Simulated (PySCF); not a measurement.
Ga2(mu-H)2(H)4 (Ga2H6), SMILES [GaH3].[GaH3] (of the two monomers; the molecule is their bridged dimer), neutral, multiplicity 1. Atoms are numbered in the order given.

```xyz
8

Ga     0.0000     0.0000     1.3074
Ga     0.0000     0.0000    -1.3074
H      1.1770     0.0000     0.0000
H      0.0000     1.4119     1.9582
H      0.0000    -1.4119     1.9582
H     -1.1770     0.0000     0.0000
H      0.0000     1.4119    -1.9582
H      0.0000    -1.4119    -1.9582
```

Geometry: B3LYP-D3(BJ)/def2-TZVP. The isomer is the one that the SMILES or the coordinates give; other isomers of the formula were not compared.

These are ωB97X/def2-TZVPD (PySCF) values and carry that method's errors.

Symmetry labels are those of the subgroup D2h that the program uses (full group D2h).

Computed valence orbital energies around the gap with their symmetry:
```tsv
orbital	symmetry	energy (eV)
HOMO−7	B3g	-25.77
HOMO−6	B1u	-25.71
HOMO−5	Ag	-18.10
HOMO−4	B1u	-14.54
HOMO−3	B3u	-11.83
HOMO−2	B2u	-11.73
HOMO−1	Ag	-11.52
HOMO	B3g	-11.11
LUMO	B2g	0.63
LUMO+1	Ag	1.55
LUMO+2	B1u	1.56
LUMO+3	Ag	2.07
```
